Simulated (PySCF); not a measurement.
**Deuteron quadrupole couplings in Ga(SMe2)Cl3**

Species: Ga(SMe2)Cl3, C₂H₆Cl₃GaS.
Z-matrix (Å and degrees, PBE0-D3(BJ)/def2-SVP geometry), rows numbered from 1:
```
Ga
S   1  2.4224
C   2  1.8050  1   99.31
C   2  1.8052  1   98.69  3  -104.08
H   3  1.0989  2  109.76  1   -46.99
H   3  1.0977  2  109.40  1  -170.09
H   3  1.0985  2  106.06  1    71.30
H   4  1.0990  2  109.77  1    47.58
H   4  1.0976  2  109.48  1   170.55
H   4  1.0985  2  106.05  1   -70.69
Cl  1  2.1554  2  101.55  3   -67.37
Cl  1  2.1560  2  100.40  3   168.17
Cl  1  2.1754  2   99.88  3    50.71
```

Level: PBE0/pcSseg-1 (pcSseg-2 on Ga) (PySCF, non-relativistic); Q(2H) = 0.00286 b; rigid geometry, the same for H and D, with no vibrational averaging.

**Question.** Rank these positions by the coupling χzz of a deuteron there, largest first.
A. H7 (hydrogen on carbon)
B. H6 (hydrogen on carbon)
C. H8 (hydrogen on carbon)

**Answer.** B (196 kHz), A (192 kHz), C (188 kHz).

**Question.** Tabulate Vzz, the asymmetry η and χzz = 234.96 MHz × Q × Vzz for every hydrogen position.

**Answer.** 
```
atom  bonded to  bond length (Å)  Vzz (au)     η  χzz (kHz)
  H5         C3            1.099    0.2794  0.05        188
  H6         C3            1.098    0.2920  0.06        196
  H7         C3            1.098    0.2859  0.07        192
  H8         C4            1.099    0.2795  0.05        188
  H9         C4            1.098    0.2922  0.06        196
 H10         C4            1.098    0.2855  0.07        192
```

**Question.** A static deuteron (I = 1) shows a doublet split by (3/2)χ, (3/4)χ(1 + η) and (3/4)χ(1 − η) with the field along z, y and x of the gradient. What are these for H8?

**Answer.** With |χ| = 187.8 kHz and η = 0.054: 282, 149 and 133 kHz, to first order and without motion.

Isolated species at its PBE0-D3(BJ)/def2-SVP geometry, gas phase. The calculation is non-relativistic, for gallium too. A larger basis could move these couplings by a tenth or more.

The PBE0/pcSseg-1 Ga:pcSseg-2 NMR shielding run behind this (13 atoms in its input) took 2.7 min of wall time on one thread of Intel Xeon at 2.5 GHz, with a peak memory of 1.2 GiB. The host was shared, so the time is rough.
